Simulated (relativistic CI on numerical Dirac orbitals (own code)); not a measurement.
Level scheme of Md53+

These numbers are calculated, not measured: Dirac-Coulomb-Breit CI, separate exchange-only KLI orbitals for each configuration, QED by a radiative potential, unscaled Slater integrals (own radial code, finite nucleus).

Configurations in the expansion (outside the closed core [Ar] 3d10): 4s²4p⁶4d¹⁰4f², 4s²4p⁶4d⁹4f³, 4s²4p⁵4d¹⁰4f³, 4s²4p⁶4d¹⁰4f5s, 4s²4p⁶4d¹⁰4f5p, 4s4p⁶4d¹⁰4f³, 4s²4p⁶4d¹⁰5s², 4s²4p⁶4d⁹4f²5s, 4s²4p⁶4d¹⁰4f5d, 4s²4p⁶4d¹⁰5s5p, 4s²4p⁶4d⁹4f5s², 4s²4p⁶4d¹⁰5p², 4s²4p⁶4d¹⁰5s5d, 4s²4p⁶4d⁹4f²5p, 4s²4p⁶4d¹⁰4f5f, 4p⁶4d¹⁰4f⁴. Levels of other configurations are missing.

```
No.  Configuration  Term   J  E (10³ cm⁻¹)   %  Lifetime (s)        jj configuration (%)
 41   4s²4p⁶4d⁹4f³   ³H°   4        2956.8  27      1.68e-10  4d5/2^5 4f5/2^2 4f7/2 (95)
 42   4s²4p⁶4d⁹4f³   ⁵G°   5        2959.4  30      3.25e-10  4d5/2^5 4f5/2^2 4f7/2 (93)
 43   4s²4p⁶4d⁹4f³   ³M°   9        2959.9  32                4d5/2^5 4f5/2^2 4f7/2 (95)
 44   4s²4p⁶4d⁹4f³   ³H°   6        2962.1  32      6.56e-10  4d5/2^5 4f5/2^2 4f7/2 (97)
 45   4s²4p⁶4d⁹4f³   ³F°   2        2965.4  27      2.14e-10  4d5/2^5 4f5/2^2 4f7/2 (96)
 46   4s²4p⁶4d⁹4f³   ³H°   5        2971.3  25      3.69e-10  4d5/2^5 4f5/2^2 4f7/2 (93)
 47   4s²4p⁶4d⁹4f³   ⁵D°   4        2971.7  26      3.29e-10  4d5/2^5 4f5/2^2 4f7/2 (94)
 48   4s²4p⁶4d⁹4f³   ³M°  10        2974.2  41      3.79e-02  4d5/2^5 4f5/2^2 4f7/2 (96)
 49   4s²4p⁶4d⁹4f³   ³L°   7        2974.3  31      9.86e-10  4d5/2^5 4f5/2^2 4f7/2 (97)
 50   4s²4p⁶4d⁹4f³   ³I°   6        2979.6  26      1.38e-09  4d5/2^5 4f5/2^2 4f7/2 (93)
 51   4s²4p⁶4d⁹4f³   ³F°   2        2980.0  33      5.61e-10  4d5/2^5 4f5/2^2 4f7/2 (89)
 52   4s²4p⁶4d⁹4f³   ³I°   7        2981.0  40      1.56e-10  4d5/2^5 4f5/2^2 4f7/2 (92)
 53   4s²4p⁶4d⁹4f³   ⁵D°   1        2982.6  34      7.23e-11  4d5/2^5 4f5/2^2 4f7/2 (96)
 54   4s²4p⁶4d⁹4f³   ³P°   0        2988.1  47      1.49e-09  4d5/2^5 4f5/2^2 4f7/2 (89)
 55   4s²4p⁶4d⁹4f³   ¹I°   6        2990.0  23      7.82e-10  4d5/2^5 4f5/2^2 4f7/2 (96)
 56   4s²4p⁶4d⁹4f³   ³L°   8        2991.2  34      7.15e-05  4d5/2^5 4f5/2^2 4f7/2 (95)
 57   4s²4p⁶4d⁹4f³   ³H°   4        2994.4  29      2.19e-10  4d5/2^5 4f5/2^2 4f7/2 (97)
 58   4s²4p⁶4d⁹4f³   ³G°   3        2999.5  23      1.66e-10  4d5/2^5 4f5/2^2 4f7/2 (96)
 59   4s²4p⁶4d⁹4f³   ³D°   2        3006.1  30      1.22e-09  4d5/2^5 4f5/2^2 4f7/2 (96)
 60   4s²4p⁶4d⁹4f³   ⁵H°   6        3008.9  25      7.52e-09  4d5/2^5 4f5/2^2 4f7/2 (94)
 61   4s²4p⁶4d⁹4f³   ³H°   5        3017.8  27      1.80e-10  4d5/2^5 4f5/2^2 4f7/2 (92)
 62   4s²4p⁶4d⁹4f³   ³F°   2        3021.4  40      8.94e-11  4d5/2^5 4f5/2^2 4f7/2 (97)
 63   4s²4p⁶4d⁹4f³   ¹L°   8        3025.3  30      1.71e-04  4d5/2^5 4f5/2^2 4f7/2 (92)
 64   4s²4p⁶4d⁹4f³   ³D°   1        3030.9  50      8.42e-11  4d5/2^5 4f5/2^2 4f7/2 (97)
 65   4s²4p⁶4d⁹4f³   ³G°   3        3036.0  39      1.57e-10  4d5/2^5 4f5/2^2 4f7/2 (95)
 66   4s²4p⁶4d⁹4f³   ³S°   1        3036.5  28      4.93e-11  4d5/2^5 4f5/2^2 4f7/2 (91)
 67   4s²4p⁶4d⁹4f³   ³H°   4        3039.4  26      1.49e-10  4d5/2^5 4f5/2^2 4f7/2 (95)
 68   4s²4p⁶4d⁹4f³   ⁵I°   6        3040.8  38      1.34e-08  4d5/2^5 4f5/2^2 4f7/2 (95)
 69   4s²4p⁶4d⁹4f³   ⁵D°   0        3044.7  57      8.48e-10  4d5/2^5 4f5/2^2 4f7/2 (97)
 70   4s²4p⁶4d⁹4f³   ³G°   4        3049.7  18      2.86e-10  4d5/2^5 4f5/2^2 4f7/2 (91)
 71   4s²4p⁶4d⁹4f³   ³G°   5        3056.4  29      9.36e-10  4d5/2^5 4f5/2^2 4f7/2 (96)
 72   4s²4p⁶4d⁹4f³   ³L°   9        3060.9  39      2.57e-04  4d5/2^5 4f5/2^2 4f7/2 (88)
 73   4s²4p⁶4d⁹4f³   ³K°   7        3064.6  28      5.17e-09  4d5/2^5 4f5/2^2 4f7/2 (90)
 74   4s²4p⁶4d⁹4f³   ³H°   6        3067.2  26      2.42e-09  4d5/2^5 4f5/2^2 4f7/2 (88)
 75   4s²4p⁶4d⁹4f³   ³D°   3        3072.0  20      7.12e-11  4d5/2^5 4f5/2^2 4f7/2 (91)
 76   4s²4p⁶4d⁹4f³   ³I°   7        3072.7  30      1.19e-09  4d5/2^5 4f5/2^2 4f7/2 (88)
 77   4s²4p⁶4d⁹4f³   ³I°   5        3076.8  25      3.26e-10  4d5/2^5 4f5/2^2 4f7/2 (95)
 78   4s²4p⁶4d⁹4f³   ⁵P°   1        3076.9  28      2.74e-10  4d5/2^5 4f5/2^2 4f7/2 (94)
 79   4s²4p⁶4d⁹4f³   ³F°   2        3077.9  25      3.93e-10  4d5/2^5 4f5/2^2 4f7/2 (92)
 80   4s²4p⁶4d⁹4f³   ³G°   4        3080.7  27      3.96e-11  4d5/2^5 4f5/2^2 4f7/2 (94)
 81   4s²4p⁶4d⁹4f³   ⁵D°   2        3087.4  27      2.70e-10  4d5/2^5 4f5/2^2 4f7/2 (91)
 82   4s²4p⁶4d⁹4f³   ³G°   3        3087.9  22      1.23e-10  4d5/2^5 4f5/2^2 4f7/2 (93)
 83   4s²4p⁶4d⁹4f³   ³K°   8        3093.3  36      9.36e-05  4d5/2^5 4f5/2^2 4f7/2 (91)
 84   4s²4p⁶4d⁹4f³   ³G°   5        3099.1  22      2.69e-10  4d5/2^5 4f5/2^2 4f7/2 (89)
 85   4s²4p⁶4d⁹4f³   ³D°   1        3106.3  33      9.52e-11  4d5/2^5 4f5/2^2 4f7/2 (91)
 86   4s²4p⁶4d⁹4f³   ⁵D°   4        3108.1  21      8.88e-11  4d5/2^5 4f5/2^2 4f7/2 (80)
 87   4s²4p⁶4d⁹4f³   ³F°   3        3108.8  24      3.08e-11  4d5/2^5 4f5/2^2 4f7/2 (92)
 88   4s²4p⁶4d⁹4f³   ³I°   6        3112.9  26      1.99e-09  4d5/2^5 4f5/2 4f7/2^2 (79)
 89   4s²4p⁶4d⁹4f³   ⁵L°   9        3118.9  51      3.99e-06  4d5/2^5 4f5/2 4f7/2^2 (95)
 90   4s²4p⁶4d⁹4f³   ³F°   2        3120.4  30      2.54e-11  4d5/2^5 4f5/2^2 4f7/2 (91)
 91   4s²4p⁶4d⁹4f³   ¹I°   6        3122.3  24      6.25e-10  4d5/2^5 4f5/2^2 4f7/2 (78)
 92   4s²4p⁶4d⁹4f³   ³F°   4        3123.3  25      2.74e-10  4d5/2^5 4f5/2 4f7/2^2 (78)
 93   4s²4p⁶4d⁹4f³   ³G°   4        3129.8  29      1.42e-10  4d5/2^5 4f5/2^2 4f7/2 (61)
 94   4s²4p⁶4d⁹4f³   ³H°   5        3130.0  34      3.97e-11  4d5/2^5 4f5/2^2 4f7/2 (79)
 95   4s²4p⁶4d⁹4f³   ³I°   7        3130.0  28      5.48e-10  4d5/2^5 4f5/2^2 4f7/2 (73)
 96   4s²4p⁶4d⁹4f³   ⁵H°   7        3136.3  32      8.07e-11  4d5/2^5 4f5/2 4f7/2^2 (74)
 97   4s²4p⁶4d⁹4f³   ³F°   3        3136.3  27      1.10e-10  4d5/2^5 4f5/2^2 4f7/2 (88)
 98   4s²4p⁶4d⁹4f³   ³G°   4        3140.0  33      2.45e-11  4d5/2^5 4f5/2 4f7/2^2 (75)
 99   4s²4p⁶4d⁹4f³   ⁵K°   8        3143.2  31      4.31e-06  4d5/2^5 4f5/2 4f7/2^2 (91)
100   4s²4p⁶4d⁹4f³   ⁵L°  10        3145.6  49      8.25e-06  4d5/2^5 4f5/2 4f7/2^2 (91)
101   4s²4p⁶4d⁹4f³   ⁵I°   4        3149.2  27      1.05e-12  4d5/2^5 4f5/2^2 4f7/2 (73)
102   4s²4p⁶4d⁹4f³   ⁵F°   5        3152.1  26      1.10e-10  4d5/2^5 4f5/2 4f7/2^2 (93)
103   4s²4p⁶4d⁹4f³   ³F°   3        3155.0  25      1.30e-12  4d5/2^5 4f5/2^2 4f7/2 (67)
104   4s²4p⁶4d⁹4f³   ³I°   6        3162.6  27      7.55e-11  4d5/2^5 4f5/2 4f7/2^2 (77)
105   4s²4p⁶4d⁹4f³   ³F°   2        3163.3  28      1.60e-10  4d5/2^5 4f5/2 4f7/2^2 (89)
106   4s²4p⁶4d⁹4f³   ³G°   5        3165.0  24      4.07e-11  4d5/2^5 4f5/2 4f7/2^2 (86)
107   4s²4p⁶4d⁹4f³   ³K°   7        3171.1  33      5.85e-10  4d5/2^5 4f5/2 4f7/2^2 (93)
108   4s²4p⁶4d⁹4f³   ³D°   1        3173.0  37      1.33e-12  4d5/2^5 4f5/2^2 4f7/2 (76)
109   4s²4p⁶4d⁹4f³   ³G°   3        3174.3  26      1.08e-11  4d5/2^5 4f5/2 4f7/2^2 (85)
110   4s²4p⁶4d⁹4f³   ³H°   6        3176.1  33      1.89e-10  4d5/2^5 4f5/2^2 4f7/2 (50)
```

Energies count from the lowest computed level; ° marks odd parity; lifetimes are radiative, by E1, M1, E2, M2 decay to levels of this space only. Filled j subshells are mostly left out of the jj labels.

The mean weight of the leading LS term, summed over parents, in these 70 levels is 31 %, and that of the leading jj configuration (from the same eigenvectors) 89 %, so jj coupling describes them better and the LS labels are nominal.

At this charge energies of transitions that change n are usually good to better than 1 %, and those within a shell (Δn = 0) to a few per cent.

LS names give the leading component of a level, which can be under half, so a name can repeat, a term be missing and a line seem to break the LS rules.

The calculation behind this took 1.6 s (wall time) on one thread (processor not recorded).
